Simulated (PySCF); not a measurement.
## How methods differ on the ionisation energy of Rn⁷⁰⁺

Rn⁷⁰⁺ [Ne] 3s2 3p4 (3P) → Rn⁷¹⁺ [Ne] 3s2 3p3 (4S), as a difference of total energies. Computed with PySCF 2.14 in an uncontracted even-tempered set (17 s from 21 bohr⁻², ratio 2.5; 13 p from 28 bohr⁻², ratio 2.5; 4 d from 110 bohr⁻², ratio 2.7; 4 f from 170 bohr⁻², ratio 2.7), with the spin-free X2C one-electron Hamiltonian (Gaussian nucleus). Correlated levels: outer shells: 1s2 frozen; virtual orbitals above 40 to 60 times the deepest correlated orbital energy dropped. The calculations carry no spin-orbit coupling.

```tsv
method	ionisation energy (eV)
UHF	8771.9
MP2 (outer shells)	8773.2
SCS-MP2 (outer shells)	8773.3
CCSD (outer shells)	8773.3
CCSD(T) (outer shells)	8773.3
```

Spin-orbit coupling is strong in these open shells (close to jj coupling). The scalar numbers leave it out and a first-order estimate fails, so it can dominate the gap to the real levels.

The ground level that NIST lists for one species does not belong to the high-spin term computed here, so part of any gap is the choice of state.

Breit and QED terms and the two-electron picture change are absent.

For comparison: 8570 ± 60 eV (theoretical estimate listed by NIST; NIST Atomic Spectra Database, ionization energies).
